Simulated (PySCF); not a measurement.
# C2H5GaO2

The system: C2H5GaO2, a small molecule; neutral, singlet. The structure, one conformer, was relaxed in the gas phase by PBE0-D3(BJ)/def2-SVP. No frequency run checks that it is a minimum.

SMILES: C=[CH][Ga]([OH])[OH]

Coordinates in Å:
```
O1      1.856   -0.101    1.871
Ga2     0.802    0.231    0.478
O3      1.384    1.576   -0.545
C4     -0.803   -0.809    0.176
C5     -1.630   -0.585   -0.853
H6      2.623    0.478    1.917
H7      0.843    1.777   -1.314
H8     -1.047   -1.616    0.877
H9     -1.449    0.204   -1.593
H10    -2.537   -1.180   -1.013
```

Shieldings: GIAO PBE0/pcSseg-2. Shifts are against computed references at the same level: C TMS (σ 184.1 ppm), H TMS (σ 31.24 ppm). Core levels by delta-SCF with SCAN, pcX-2 on the ionised atom and pcseg-1 elsewhere, spin-free X2C; from the vacuum level, for chosen atoms.

(1) Give the shieldings and core levels atom by atom.

(2) By CAM-B3LYP/def2-SVPD (TDDFT singlets, Tamm-Dancoff triplets, ionisation by delta-SCF), where does absorption start, and what does vertical ionisation take?

Results:

(1) 
```tsv
atoms	bonded to	σ (ppm)	δ (ppm)	core level (eV)
O1	1 Ga + 1 H	281.7	-	1s 537.66
Ga2	1 C + 2 O	1422.1	-	-
O3	1 Ga + 1 H	282.0	-	1s 537.73
C4	1 C + 1 Ga + 1 H	39.7	144.5	1s 290.52
C5	1 C + 2 H	30.3	153.8	1s 290.94
H6	1 O	29.60	1.64	-
H7	1 O	29.13	2.11	-
H8	1 C	24.69	6.56	-
H9	1 C	24.95	6.29	-
H10	1 C	24.46	6.79	-
```

Values are those of this one static structure; atoms that internal rotation interchanges would show their mean in an NMR spectrum.

The core-hole states of C4, C5 are spin-contaminated (⟨S²⟩ 0.81, 0.80 against 0.75 for a pure doublet), so those values and differences from them are less sure.

(2) The lowest singlet lies at 6.07 eV (f 0.002), the strongest of the first 6 at 6.77 eV (f 0.271), the lowest triplet at 4.13 eV; vertical ionisation takes 10.71 eV.

Shieldings and excitations lack spin-orbit coupling, which matters at and next to atoms heavier than Zn.
